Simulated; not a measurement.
Reactions of C$_{2}$H$_{7}$InO, SMILES `OC[CH2][InH2]`.

Program: an electronic-structure code. Geometries: PBE0-D4/def2-TZVP. ΔE: electronic, gas phase. CCSD(T)/CBS is the MP2 limit (def2-TZVPP, def2-QZVPP) plus CCSD(T) − MP2 in def2-TZVPP, frozen cores. This one scheme is used for every species. Functionals use def2-TZVPP. def2 core potentials past Kr. For As, Br, In outer-core shells are correlated without core-valence functions, which leaves a few kJ/mol of doubt a bond. Scalar relativity is left out up to krypton. Each species was taken in one conformer, which may not be the lowest. Close contacts that the SMILES don't draw, and that count in the energies: In···O 2.48 Å in `OC[CH2][InH2]`; In···Cl 2.94 Å in `ClC[CH2][InH2]`.

```csv
reaction,PBE0-D4 (kJ/mol),PBE-D4 (kJ/mol),ωB97M-V (kJ/mol),CCSD(T)/CBS(def2) (kJ/mol)
`OC[CH2][InH2]` + CH₃SH → `C[S][InH2]` + `CCO`,-103,-102,-94,-93
`OC[CH2][InH2]` + `[SiH3]OCS` → `[SiH3][O][InH2]` + `OCCCS`,-108,-104,-107,-114
`OC[CH2][InH2]` + CH₃NH₂ → `C[NH][InH2]` + `CCO`,-24,-27,-20,-22
`OC[CH2][InH2]` + `N[AsH2]` → `OCN[AsH2]` + `[CH3][InH2]`,16,15,21,26
`OC[CH2][InH2]` + HCl → `ClC[CH2][InH2]` + H₂O,-19,-20,-15,-21
`OC[CH2][InH2]` + NH₃ → `NCCO` + `[InH3]`,64,68,68,82
`OC[CH2][InH2]` + HBr → `[Br][InH2]` + `CCO`,-158,-151,-151,-147
```

Largest T1 diagnostic: 0.016, for `C[NH][InH2]`.

Wall times of runs on species here (2 to 13 atoms): PBE-D4/def2-TZVPP single point (20 runs), 0.25 to 7.5 s each; PBE0-D4/def2-TZVP vibrational analysis (18 runs), 0.8 s to 4.9 min each. They ran on 2 to 4 threads of various AMD EPYC, Arm Neoverse and Intel Xeon processors (where recorded). Some hosts were shared, so the times are rough. The program was a development build.
